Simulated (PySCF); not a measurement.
## From computed data to an observable: oscillator strength and radiative lifetime

Ga2(mu-H)2(H)4 (Ga2H6), SMILES [GaH3].[GaH3] (of the two monomers; the molecule is their bridged dimer), neutral, multiplicity 1.

Coordinates come from a B3LYP-D3(BJ)/def2-TZVP optimisation. The isomer is the one that the SMILES or the coordinates give; other isomers of the formula were not compared.

TDDFT-ωB97X/def2-SVPD (PySCF 2.14.0) puts the first singlet state with f over 0.02 at 7.69 eV (vertical), with the transition dipole (0.000, 0.000, -0.968) in atomic units.

### Question
Find the oscillator strength, the wavelength and the radiative lifetime that this transition would have in vacuum if emission retraced absorption.

### Answer

|μ|² = 0.9370 au, so |μ| = 2.46 D. ΔE = 7.69/27.211 = 0.2826 hartree. f = (2/3) ΔE |μ|² = 0.177 (the program prints 0.176).
λ = 1239.84/7.69 = 161 nm; ν = 62024 cm⁻¹.
Einstein's coefficient A = 0.6670 ν² f s⁻¹ (ν in cm⁻¹) = 4.5e8 s⁻¹, so τ = 1/A = 2.2 ns. This state is S4; the lower singlets have f = 0.000, 0.000, 0.000. The figure is the radiative limit of this one transition; relaxation, internal conversion, crossing to triplets and a medium change what is measured.
